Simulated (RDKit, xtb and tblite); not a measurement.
Torsional profile of SMILES [SiH2](C(C)C)[SiH2]Cl (C₃H₁₁ClSi₂). Scanned: dihedral C1–C2–Si4–Si5 and dihedral C2–Si4–Si5–Cl6; all other coordinates were relaxed at GFN2-xTB. GFN2-xTB can order the conformers of Si and Ge chains otherwise than DFT does. Heavy atoms are numbered in the order of the SMILES CC(C)[SiH2][SiH2]Cl, hydrogens after them in the order of the atoms that carry them; the mirror image has the same energies with the sign of each dihedral reversed.

Levels: GFN2-xTB (xtb and tblite); MMFF94 // GFN2-xTB (RDKit); UFF // GFN2-xTB (RDKit).

Energies in kcal/mol at chosen points (x: dihedral C1–C2–Si4–Si5 (°); y: dihedral C2–Si4–Si5–Cl6 (°)), relative to x = 60, y = 60:

```csv
method,"(90, 150)","(90, 150)","(90, 0)","(180, -60)","(-60, 180)","(-120, -60)","(120, 0)"
GFN2-xTB,0.6,0.6,1.5,0.5,-0.1,1.9,2.7
MMFF94,2.1,2.1,3.6,0.1,0.3,0.7,5.2
UFF,2.2,2.2,4.4,0.5,0.4,2.1,6.2
```

MMFF94 has few fitted parameters for silicon.
